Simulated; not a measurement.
Reactions of `CC1OC1(N)F`.

Computed with an electronic-structure code on PBE0-D4/def2-TZVP structures; ΔE is electronic, products minus reactants. CBS: MP2 limit from def2 TZ/QZ plus the TZ coupled-cluster correction, frozen cores. This one scheme is used for every species, atoms too. For atomizations the MP2-based limit and the directly extrapolated one differ by several kJ/mol either way, and by 10 to 25 for some Ge, Se and Sn compounds, so smaller differences from it don't rank the levels. DFT in def2-TZVPP. B3LYP here is the variant with VWN-RPA as its local correlation; programs differ in this. No spin–orbit coupling; open shells (•) take unrestricted orbitals. Spin–orbit coupling would lower the free atoms: a little for C, F, O. One conformer a species, not always the lowest.

| reaction | CCSD(T)/CBS(def2) (kcal/mol) |
| --- | --- |
| `C[C@@H]1O[C@]1(N)F` + H₂ → `NC1(F)CO1` + CH₄ | -12.2 |
| `C[C@@H]1O[C@]1(N)F` → 3 C• + F• + 6 H• + N• + O• | 1138.7 |
| `C[C@@H]1O[C@]1(N)F` + `C=CC(O)Cl` → `C=CC(Cl)OC` + `NC1(F)CO1` | ? |
| `C[C@@H]1O[C@]1(N)F` + H₂ → `C[C@@H]1O[C@H]1F` + NH₃ | -13.4 |
| `C[C@@H]1O[C@]1(N)F` → `C/N=C(\F)OC` | -4.9 |
| `C[C@@H]1O[C@]1(N)F` → `[CH2]` (triplet) + `NC1(F)CO1` | ? |
| `C[C@@H]1O[C@]1(N)F` + `[F][AlH][NH][SiH3]` → `C[N]([SiH3])[AlH][F]` + `NC1(F)CO1` | 15.5 |

(1) Fill in the missing values. (Estimate.)

Largest T1 diagnostic: 0.012, for `C/N=C(\F)OC`.

Answers

(1) The calculation gave: `C[C@@H]1O[C@]1(N)F` + `C=CC(O)Cl` → `C=CC(Cl)OC` + `NC1(F)CO1`: +12.6 kcal/mol; `C[C@@H]1O[C@]1(N)F` → `[CH2]` (triplet) + `NC1(F)CO1`: +108.0 kcal/mol.

Wall times of runs on species here (2 to 13 atoms): PBE0-D4/def2-TZVPP single point (12 runs), 0.05 to 7 s each on 2 to 4 threads, plus one NVIDIA H100 GPU for one of the runs; PBE0-D4/def2-TZVP vibrational analysis (9 runs), 0.15 s to 2.7 min each on 2 to 4 threads. They ran on various AMD EPYC, Arm Neoverse and Intel Xeon processors (where recorded). Some hosts and some GPUs were shared, and the program was a development build.
